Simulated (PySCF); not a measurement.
# Mayer bond orders and bond lengths

Compound: 1-propylimidazole, C6H10N2.
SMILES with atom numbers: `[CH3:1][CH2:2][CH2:3][n:4]1[cH:5][cH:6][n:7][cH:8]1` (hydrogens: H9, H10, H11 on C1; H12, H13 on C2; H14, H15 on C3; H16 on C5; H17 on C6; H18 on C8)

Geometry (GFN2-xTB, Å), atoms numbered from 1 in this order:
```xyz
18
C6H10N2 angstrom
C      1.9723    0.3114    0.8057
C      1.5227   -0.7084   -0.2326
C      0.4288   -0.1497   -1.1506
N     -0.7917    0.1120   -0.4385
C     -1.7270   -0.8122   -0.0658
C     -2.6846   -0.1255    0.6227
N     -2.3564    1.1910    0.6847
C     -1.2242    1.2989    0.0471
H      1.1387    0.6073    1.4387
H      2.3712    1.2003    0.3215
H      2.7490   -0.1104    1.4383
H      2.3709   -1.0054   -0.8518
H      1.1444   -1.6006    0.2705
H      0.2192   -0.8659   -1.9517
H      0.7686    0.7874   -1.6006
H     -1.6381   -1.8476   -0.3243
H     -3.5859   -0.4915    1.0717
H     -0.6867    2.2153   -0.0968
```

Bond orders from the PBE0/pcSseg-1 density (PySCF). Geometry: GFN2-xTB, one conformer, isolated molecule.

Q: How far do the computed orders between heavy atoms stray from the drawn ones?

A: The largest departure is 0.373, at N4–C5 (drawn aromatic, 1.127), counting aromatic bonds as 1.5. The bonds drawn aromatic range from 1.13 to 1.60.

Q: Set the Mayer orders of the bonds beside their lengths.

A: 
```csv
bond,drawn as,length (Å),Mayer order
C1–C2,single,1.523,1.050
C2–C3,single,1.533,1.032
C3–N4,single,1.437,0.900
N4–C5,aromatic,1.367,1.127
C5–C6,aromatic,1.365,1.541
C6–N7,aromatic,1.358,1.349
N7–C8,aromatic,1.304,1.604
C8–N4,aromatic,1.353,1.166
C1–H9,single,1.088,0.957
C1–H10,single,1.088,0.967
C1–H11,single,1.087,0.968
C2–H12,single,1.091,0.951
C2–H13,single,1.092,0.946
C3–H14,single,1.095,0.949
C3–H15,single,1.094,0.947
C5–H16,single,1.071,0.975
C6–H17,single,1.071,0.990
C8–H18,single,1.072,0.970
```

Bonds between the same two heavy elements. C–C: lowest C2–C3 (1.032, 1.533 Å), highest C5–C6 (1.541, 1.365 Å). C–N: lowest C3–N4 (0.900, 1.437 Å), highest N7–C8 (1.604, 1.304 Å); in 1 of the 10 pairs the longer bond (by over 0.003 Å) has the higher order (by 0.02 or more).

Q: Sum the orders of all bonds at each heavy atom with more than one neighbour and set the sums beside the valence in the SMILES.

A: C1 3.942 (drawn 4), C2 3.979 (drawn 4), C3 3.828 (drawn 4), N4 3.193 (drawn 3), C5 3.643 (drawn 4), C6 3.880 (drawn 4), N7 2.953 (drawn 3), C8 3.740 (drawn 4). Orders between atoms that aren't bonded are not in these sums.

For a closed shell the Mayer order of atoms A and B is Σ (PS)μν (PS)νμ over the basis functions μ on A and ν on B, with P the density and S the overlap matrix.

The PBE0/pcSseg-1 NMR shielding run behind this (18 atoms in its input) took 70 s (wall time) on one thread of AMD EPYC, with a peak memory of 0.83 GiB. The host was shared, so the time is rough.
